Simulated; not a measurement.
Neutral moscovium inside a hard spherical wall (all orbitals vanish at R), configuration held at [Rn] 5f14 6d10 7s2 7p3 and not refilled when levels cross. All-electron calculation, scalar-relativistic Kohn-Sham, PBE, spin-polarised, spherical densities, point nucleus; open shells are filled with parallel spins first (spin-orbit coupling, left out, can overturn this in heavy ions). Program: a radial shooting solver on a logarithmic mesh with Libxc functionals. Eigenvalues in eV for spin up, with the zero of energy where the potential of the charges vanishes at infinity; a dash marks a level that is unbound or too diffuse for the functional's potential to be trusted. A positive occupied level is held by the wall or, in an anion where self-interaction has pushed it up, behind a barrier. The pressure on the wall is -dE/dV.

R (bohr)  E (hartree)  kinetic (hartree)    e(6p)    e(6d)    e(7s)   e(7p)  e(7d, empty)  e(6f, empty)  pressure (GPa)
free      -50657.7528          70741.305  -85.502  -21.568  -19.172  -4.770             -             -               0
15        -50657.7528          70741.307  -85.502  -21.568  -19.172  -4.770         0.693         2.126        < 0.0001
12        -50657.7527          70741.307  -85.494  -21.561  -19.165  -4.765         1.031         3.049         0.00128
5         -50657.5540          70742.339  -82.152  -18.403  -16.419  -1.172        11.742        14.418            22.7
3         -50654.1223          70758.302  -65.178   -2.712    0.888  27.949        63.038        42.988            1690
2.5       -50648.2450          70783.379  -49.453   13.735   23.593  63.964        114.94        68.927            7330
2         -50628.7289          70859.853  -15.867   54.290   88.284  158.23        235.57        128.96           41100
1.5       -50546.6998          71152.379   84.657   185.22   314.17  450.15        574.54        303.65          346000

Cost: 8 timed runs behind this needed 0.4 to 0.48 s of wall time each (median 0.44 s), on one thread (processor not recorded).
